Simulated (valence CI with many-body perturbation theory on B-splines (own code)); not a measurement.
## Bh LXXVI: electric-dipole lines

Computed by configuration interaction combined with many-body perturbation theory (CI+MBPT): four valence electrons over a frozen Dirac-Fock core [Ar] 3d10, a basis of 11 s, 11 p, 9 d, 7 f, 5 g, 2 h, 1 i functions for each j, with the one-electron correlation potential Σ1 (screened to all orders), the two-electron term Σ2, the three-electron term Σ3, Breit, model QED; selected single and double excitations, second order for the rest (own B-spline code, finite nucleus).

The last digits are not significant, and no measured levels were compared; by estimate large intervals hold to a few tenths of a per cent, small ones and those within an open d or f shell to about a per cent.

Lines 201 to 250 of 268 in falling wavelength, among levels below 2152.2 eV, chosen from the strongest by gf and those to the six lowest levels. Wavelengths and rates use the calculated energies. Electric multipoles are in the length gauge, E1 and E2 with the static RPA response of the core. Weak lines are less certain than strong ones. Lines between different terms over intervals too small for the method are left out, as are lines whose strength nearly cancels. The highest levels of a list are the least certain.

Levels are named by their leading jj configuration (3d3/2^4 stands for four electrons in 3d with j = 3/2), which in mixed levels can hold well under half, so a name can repeat and another be missing. Letters in brackets count levels of one name in rising energy.

```csv
λ vac (nm),Upper,Lower,A (s⁻¹),S (a.u.) with core polarisation,S without
1.218,(4s^2 4p3/2 4d3/2) J=2,(4s^2 4p1/2 4p3/2) J=2,1.94e+13,8.65e-02,9.05e-02
1.216,(4s^2 4p3/2 4d3/2) J=3,(4s^2 4p1/2 4p3/2) J=2,2.06e+13,1.28e-01,1.34e-01
1.216,(4s 4p1/2 4p3/2 4d3/2) J=3 [b],(4s 4p1/2^2 4p3/2) J=2,1.31e+13,8.10e-02,8.49e-02
1.214,(4s^2 4p3/2 4d3/2) J=1,(4s^2 4p1/2 4p3/2) J=2,3.28e+12,8.69e-03,9.11e-03
1.214,(4s 4p1/2 4p3/2 4d3/2) J=1 [b],(4s 4p1/2^2 4p3/2) J=2,1.25e+13,3.31e-02,3.47e-02
1.212,(4s^2 4d3/2^2) J=0,(4s^2 4p1/2 4d3/2) J=1,5.41e+13,4.75e-02,4.98e-02
1.211,(4s 4p1/2 4p3/2 4d3/2) J=2 [c],(4s 4p1/2^2 4p3/2) J=2,2.69e+13,1.18e-01,1.23e-01
1.211,(4s 4p1/2 4p3/2 4d3/2) J=1 [d],(4s 4p1/2^2 4p3/2) J=1,3.41e+13,8.96e-02,9.38e-02
1.210,(4s^2 4p3/2 4d3/2) J=2,(4s^2 4p1/2 4p3/2) J=1,1.28e+13,5.58e-02,5.84e-02
1.209,(4s 4p1/2 4p3/2 4d3/2) J=1 [c],(4s 4p1/2^2 4p3/2) J=2,1.17e+13,3.05e-02,3.20e-02
1.209,(4s 4p1/2 4p3/2 4d3/2) J=3 [c],(4s 4p1/2^2 4p3/2) J=2,1.12e+13,6.87e-02,7.19e-02
1.208,(4s 4p1/2 4p3/2 4d3/2) J=2 [d],(4s 4p1/2^2 4p3/2) J=1,2.00e+13,8.71e-02,9.13e-02
1.206,(4s^2 4p3/2 4d3/2) J=0,(4s^2 4p1/2 4p3/2) J=1,2.55e+13,2.21e-02,2.32e-02
1.206,(4s^2 4p3/2 4d3/2) J=1,(4s^2 4p1/2 4p3/2) J=1,2.36e+13,6.14e-02,6.43e-02
1.205,(4s 4p1/2 4p3/2 4d3/2) J=0 [b],(4s 4p1/2^2 4p3/2) J=1,2.63e+13,2.28e-02,2.39e-02
1.204,(4s^2 4p1/2 4d3/2) J=1,(4s^2 4p1/2^2) J=0,3.59e+13,9.28e-02,9.71e-02
1.192,(4s^2 4d3/2^2) J=2,(4s^2 4p1/2 4d3/2) J=2,2.36e+13,9.85e-02,1.03e-01
1.184,(4s 4p1/2 4p3/2 4d3/2) J=1 [d],(4s 4p1/2^2 4p3/2) J=2,1.99e+11,4.89e-04,5.12e-04
1.181,(4s 4p1/2 4p3/2 4d3/2) J=2 [d],(4s 4p1/2^2 4p3/2) J=2,1.40e+12,5.68e-03,5.94e-03
1.175,(4s 4p1/2 4p3/2 4d5/2) J=2 [a],(4s^2 4p1/2 4d3/2) J=2,5.82e+10,2.33e-04,2.44e-04
1.165,(4s 4p1/2 4p3/2 4d5/2) J=3 [a],(4s^2 4p1/2 4d3/2) J=2,3.34e+08,1.82e-06,1.91e-06
1.158,(4s 4p1/2 4p3/2 4d5/2) J=3 [b],(4s^2 4p1/2 4d3/2) J=2,1.40e+09,7.50e-06,7.84e-06
1.155,(4s 4p1/2 4p3/2 4d5/2) J=1 [a],(4s^2 4p1/2 4d3/2) J=2,6.75e+10,1.54e-04,1.61e-04
1.151,(4s 4p1/2 4p3/2 4d5/2) J=2 [b],(4s^2 4p1/2 4d3/2) J=2,4.37e+11,1.64e-03,1.72e-03
1.145,(4s 4p1/2 4p3/2 4d5/2) J=3 [c],(4s^2 4p1/2 4d3/2) J=2,2.06e+09,1.07e-05,1.12e-05
1.140,(4s 4p1/2 4p3/2 4d5/2) J=1 [b],(4s^2 4p1/2 4d3/2) J=2,3.11e+09,6.82e-06,7.01e-06
1.130,(4s^2 4d3/2^2) J=2,(4s 4p1/2^2 4p3/2) J=1,1.18e+10,4.22e-05,4.44e-05
1.129,(4s 4p1/2 4p3/2 4d5/2) J=1 [c],(4s^2 4p1/2 4d3/2) J=2,1.30e+10,2.77e-05,2.88e-05
1.127,(4s 4p1/2 4p3/2 4d5/2) J=2 [c],(4s^2 4p1/2 4d3/2) J=2,5.41e+09,1.91e-05,1.99e-05
1.125,(4s 4p1/2 4p3/2 4d5/2) J=3 [d],(4s^2 4p1/2 4d3/2) J=2,5.14e+09,2.53e-05,2.65e-05
1.122,(4s 4p1/2 4p3/2 4d5/2) J=2 [d],(4s^2 4p1/2 4d3/2) J=2,7.63e+08,2.66e-06,2.79e-06
1.116,(4s 4p1/2 4p3/2 4d5/2) J=2 [a],(4s 4p1/2^2 4p3/2) J=1,1.57e+10,5.39e-05,5.62e-05
1.114,(4s^2 4d3/2^2) J=0,(4s 4p1/2^2 4p3/2) J=1,3.25e+09,2.22e-06,2.30e-06
1.107,(4s^2 4d3/2^2) J=2,(4s 4p1/2^2 4p3/2) J=2,1.27e+09,4.25e-06,4.43e-06
1.098,(4s 4p1/2 4p3/2 4d5/2) J=1 [a],(4s 4p1/2^2 4p3/2) J=1,3.74e+11,7.32e-04,7.67e-04
1.094,(4s 4p1/2 4p3/2 4d5/2) J=2 [b],(4s 4p1/2^2 4p3/2) J=1,2.30e+11,7.43e-04,7.77e-04
1.093,(4s 4p1/2 4p3/2 4d5/2) J=2 [a],(4s 4p1/2^2 4p3/2) J=2,1.24e+11,3.99e-04,4.16e-04
1.084,(4s 4p1/2 4p3/2 4d5/2) J=3 [a],(4s 4p1/2^2 4p3/2) J=2,2.32e+11,1.02e-03,1.07e-03
1.084,(4s 4p1/2 4p3/2 4d5/2) J=1 [b],(4s 4p1/2^2 4p3/2) J=1,7.69e+10,1.45e-04,1.52e-04
1.082,(4s^2 4p3/2 4d5/2) J=2,(4s^2 4p1/2 4p3/2) J=2,3.80e+10,1.19e-04,1.24e-04
1.078,(4s 4p1/2 4p3/2 4d5/2) J=3 [b],(4s 4p1/2^2 4p3/2) J=2,8.98e+10,3.88e-04,4.07e-04
1.076,(4s 4p1/2 4p3/2 4d5/2) J=1 [a],(4s 4p1/2^2 4p3/2) J=2,8.26e+09,1.52e-05,1.61e-05
1.076,(4s^2 4p3/2 4d5/2) J=2,(4s^2 4p1/2 4p3/2) J=1,9.94e+09,3.05e-05,3.20e-05
1.074,(4s 4p1/2 4p3/2 4d5/2) J=1 [c],(4s 4p1/2^2 4p3/2) J=1,8.25e+09,1.52e-05,1.60e-05
1.074,(4s 4p1/2 4p3/2 4d5/2) J=0,(4s 4p1/2^2 4p3/2) J=1,1.23e+12,7.50e-04,7.84e-04
1.072,(4s 4p1/2 4p3/2 4d5/2) J=2 [c],(4s 4p1/2^2 4p3/2) J=1,3.44e+09,1.05e-05,1.09e-05
1.072,(4s 4p1/2 4p3/2 4d5/2) J=2 [b],(4s 4p1/2^2 4p3/2) J=2,1.87e+11,5.67e-04,5.93e-04
1.068,(4s 4p1/2 4p3/2 4d5/2) J=2 [d],(4s 4p1/2^2 4p3/2) J=1,1.41e+11,4.23e-04,4.41e-04
1.067,(4s 4p1/2 4p3/2 4d5/2) J=3 [c],(4s 4p1/2^2 4p3/2) J=2,2.44e+11,1.03e-03,1.07e-03
1.065,(4s^2 4p3/2 4d5/2) J=3,(4s^2 4p1/2 4p3/2) J=2,9.63e+09,4.02e-05,4.23e-05
```

Run time: the calculation behind this took 5.2 min on one thread of Intel Xeon Platinum 8488C (Sapphire Rapids). The host was shared with other jobs.
